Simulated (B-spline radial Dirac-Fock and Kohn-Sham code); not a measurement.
# How the binding energies of Pu²³⁺ add up

System: the Pu²³⁺ ion in the configuration [Xe] 4f14 5d3; nuclear rms radius 5.8948 fm (A = 244).

Input file task.json (cfg lists n, l and occupation; rrms is the nuclear radius in fm):

```json
{"items": [{
  "Z": 94,
  "q": 23,
  "cfg": [[1, 0, 2], [2, 0, 2], [2, 1, 6], [3, 0, 2], [3, 1, 6], [3, 2, 10], [4, 0, 2], [4, 1, 6], [4, 2, 10], [4, 3, 14], [5, 0, 2], [5, 1, 6], [5, 2, 3]],
  "A": 244,
  "rrms": 5.8948,
  "do": ["binding"]
}]}
```

Run with: `python xray_run.py task.json out`

These are calculated numbers from a radial atomic solver; the model is Dirac-Fock (average of configuration) total-energy differences with a finite nucleus, the Breit interaction including its frequency dependence, and self-energy and vacuum-polarisation corrections. No correlation. Energies are counted from the vacuum level.

All terms are in eV, carry their sign (relaxation lowers the binding energy) and add up to the binding energy; ⟨r⟩ is the mean radius of the orbital in the initial state.

```
subshell  −ε (Koopmans)  relaxation    Breit  self-energy  vacuum polarisation  binding energy  ⟨r⟩ (bohr)
       K       123246.0      -94.51  -517.75      -372.67                95.97        122357.0       0.013
      L1        23850.9      -52.05   -65.10       -61.82                15.40         23687.4       0.055
      L2        23010.9      -57.97  -107.56        -6.06                 1.95         22841.2       0.044
      L3        18744.4      -51.54   -56.54        -5.71                -0.45         18630.2       0.055
      M1         6555.5      -25.26   -13.16       -14.55                 3.62          6506.2       0.142
      M2         6174.0      -26.85   -22.04        -1.80                 0.51          6123.8       0.134
      M3         5174.2      -23.44   -10.87        -1.53                -0.14          5138.2       0.152
      M4         4576.1      -27.07    -9.71         0.91                -0.16          4540.1       0.131
      M5         4377.1      -25.95    -6.47         0.40                -0.15          4344.9       0.137
      N1         2130.4       -7.58    -3.23        -3.93                 0.98          2116.6       0.308
      N2         1955.7       -7.76    -5.42        -0.41                 0.13          1942.2       0.306
      N3         1686.9       -6.22    -2.38        -0.35                -0.05          1677.9       0.341
      N4         1408.0       -6.61    -1.83         0.27                -0.05          1399.8       0.337
      N5         1358.3       -6.16    -1.04         0.15                -0.05          1351.2       0.347
      N6          992.9       -7.00    -0.26         0.24                -0.04           985.9       0.332
      N7          979.8       -6.75     0.10         0.19                -0.04           973.3       0.337
      O1          868.3       -1.05    -0.92        -1.10                 0.28           865.5       0.618
      O2          791.1       -1.05    -1.45        -0.10                 0.03           788.6       0.633
      O3          716.6       -0.79    -0.63        -0.08                -0.02           715.1       0.692
    O4,5          598.8       -0.64    -0.31         0.06                -0.01           597.9       0.750
```

For the deepest level, K (1s), the Breit terms make up -0.423 % of the binding energy, QED -0.226 % and orbital relaxation -0.077 %.

Going to the tabulated ground configuration of the next ion removes an electron from O4,5 (5d), computed at 597.9 eV. NIST lists 605 ± 4 eV as the ionisation energy of this species (theoretical), +7.08 eV from the computed value. Where a p, d or f shell is open in either ion the computed value averages over both j values and all terms, while the table refers to the lowest levels; that difference holds spin-orbit splitting (largest in heavy or highly charged ions), term energies where several electrons share open shells, and correlation, and it can reach 10 % or more.
